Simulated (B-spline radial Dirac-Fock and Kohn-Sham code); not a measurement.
**Ionisation of each subshell: No⁶⁵⁺**

System: nobelium as No⁶⁵⁺, configuration 1s2 2s2 2p6 3s2 3p6 3d10 4s2 4p6 4d1; nuclear rms radius 5.8989 fm (A = 259).

Input file task.json (cfg lists n, l and occupation; rrms is the nuclear radius in fm):

```json
{"items": [{
  "Z": 102,
  "q": 65,
  "cfg": [[1, 0, 2], [2, 0, 2], [2, 1, 6], [3, 0, 2], [3, 1, 6], [3, 2, 10], [4, 0, 2], [4, 1, 6], [4, 2, 1]],
  "A": 259,
  "rrms": 5.8989,
  "do": ["binding"]
}]}
```

Launch: `python xray_run.py task.json out`

Level of theory: relaxed Dirac-Fock hole states (ΔSCF) with Breit and QED corrections and a finite nucleus; a radial atomic solver. The model has no electron correlation. Energies are counted from the vacuum level.

All terms are in eV, carry their sign (relaxation lowers the binding energy) and add up to the binding energy; ⟨r⟩ is the mean radius of the orbital in the initial state.

```
subshell  −ε (Koopmans)  relaxation    Breit      QED  binding energy  ⟨r⟩ (bohr)
       K       154434.0      -72.36  -697.79  -372.21        153291.7       0.012
      L1        33487.9      -27.89   -93.70   -66.31         33300.0       0.048
      L2        32530.6      -34.09  -152.95    -9.08         32334.5       0.038
      L3        26026.7      -26.27   -74.86    -9.53         25916.1       0.050
      M1        11628.0       -6.60   -21.30   -15.95         11584.1       0.124
      M2        11201.3       -7.77   -34.21    -2.72         11156.7       0.115
      M3         9597.0       -5.68   -16.30    -2.86          9572.2       0.135
      M4         8959.4       -7.79   -14.93     0.92          8937.6       0.115
      M5         8655.0       -6.99   -10.23     0.22          8637.9       0.121
      N1         5523.3       -0.91    -7.18    -5.31          5509.9       0.249
      N2         5317.3       -1.09   -11.16    -0.87          5304.1       0.244
      N3         4774.0       -0.79    -5.27    -0.99          4767.0       0.272
    N4,5         4442.4       -0.87    -3.60     0.13          4438.1       0.265
```

For the deepest level, K (1s), the Breit terms make up -0.455 % of the binding energy, QED -0.243 % and orbital relaxation -0.047 %.

Spin-orbit splittings: 2p 6418.4 eV, 3p 1584.5 eV, 3d 299.7 eV, 4p 537.2 eV.

Going to the tabulated ground configuration of the next ion removes an electron from N4,5 (4d), computed at 4438.1 eV. NIST lists 4500 ± 30 eV as the ionisation energy of this species (theoretical), +61.94 eV from the computed value. Where a p, d or f shell is open in either ion the computed value averages over both j values and all terms, while the table refers to the lowest levels; that difference holds spin-orbit splitting (largest in heavy or highly charged ions), term energies where several electrons share open shells, and correlation, and it can reach 10 % or more.
